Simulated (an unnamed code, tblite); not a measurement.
Cost and result up the ladder for Co(C5H4Br)(CO)2 (C7H4BrCoO2) (15 atoms). The state is a singlet with charge 0. Geometry: r2SCAN-D4/def2-SVP.

| atom | x (Å) | y (Å) | z (Å) |
| --- | --- | --- | --- |
| Co1 | -0.421 | -0.430 | -0.388 |
| C2 | 1.229 | -0.200 | 0.827 |
| Br3 | 2.435 | -1.516 | 1.412 |
| C4 | 1.410 | 0.615 | -0.341 |
| C5 | 0.310 | 1.507 | -0.368 |
| C6 | -0.514 | 1.270 | 0.802 |
| C7 | 0.064 | 0.223 | 1.557 |
| H8 | 2.226 | 0.536 | -1.056 |
| H9 | 0.112 | 2.253 | -1.138 |
| H10 | -1.431 | 1.806 | 1.049 |
| H11 | -0.291 | -0.202 | 2.494 |
| C12 | -0.333 | -2.140 | -0.608 |
| O13 | -0.263 | -3.283 | -0.749 |
| C14 | -1.804 | -0.272 | -1.405 |
| O15 | -2.730 | -0.167 | -2.087 |

unnamed code; hardware A = 2 threads of AMD EPYC 7R13 on a shared host and a share (18 GiB) of an NVIDIA H100 80GB HBM3; B = 2 threads of AMD EPYC 7R13 on a shared host; xTB runs through tblite. Times are rough, summed over both states, and most runs start from the orbitals of an earlier one. RPA@PBE/def2-TZVP serves as the yardstick here, not as an exact answer. Differences are given only for rows in sets of like size (and for xTB, whose basis is part of the method), since another set adds its own error. The other state is a triplet at its own geometry.

The 6-31G sets use Cartesian d functions. The xTB rows come from tblite. B3LYP takes the VWN-RPA correlation. HSE06 is defined as in plane-wave codes, on full-range PBE exchange. Correlated methods freeze 23 core orbitals; core or outer-core shells of Co, Br are correlated, in sets that lack core-valence functions.

Run but left out: HF/6-31G (singlet: restricted singlet, unstable in another Hartree–Fock run and untested here); HF/def2-SVP, MP2/def2-SVP, CCSD/def2-SVP, CCSD(T)/def2-SVP (flagged by the program: large difference); HF/def2-TZVP, MP2/def2-TZVP (singlet: restricted singlet, unstable towards broken spin symmetry).

Correlated methods converge slowly with the basis.

xTB has no spin-polarisation term.

| level | functions | wall time | triplet − singlet (eV) | difference from RPA@PBE/def2-TZVP (eV) | remarks |
| --- | --- | --- | --- | --- | --- |
| GFN2-xTB | 58 | – | 1.85 | 0.84 | – |
| GFN1-xTB | 62 | – | 1.80 | 0.79 | – |
| PBE-D4/def2-TZVP (with forces) [A] | 396 | 13 s | 1.23 | 0.23 | – |
| PBE0-D4/def2-TZVP [A] | 396 | 13 s | 0.53 | -0.48 | restricted SCF unstable in HF (singlet) |
| LDA (SPW92)/def2-TZVP [A] | 396 | 14 s | 1.78 | 0.77 | restricted SCF unstable in HF (singlet) |
| r2SCAN-D4/def2-TZVP [A] | 396 | 15 s | 0.89 | -0.12 | restricted SCF unstable in HF (singlet) |
| B3LYP-D4/def2-TZVP (with forces) [A] | 396 | 18 s | 0.53 | -0.47 | restricted SCF unstable in HF (singlet) |
| HSE06-D4/def2-TZVP [A] | 396 | 19 s | 0.52 | -0.48 | restricted SCF unstable in HF (singlet) |
| RPA@PBE/def2-TZVP [A] | 396 | 19 s | 1.01 | 0.00 | – |
| B3LYP-D4/6-31G [B] | 147 | 28 s | 0.55 | – | restricted SCF unstable in HF (singlet) |
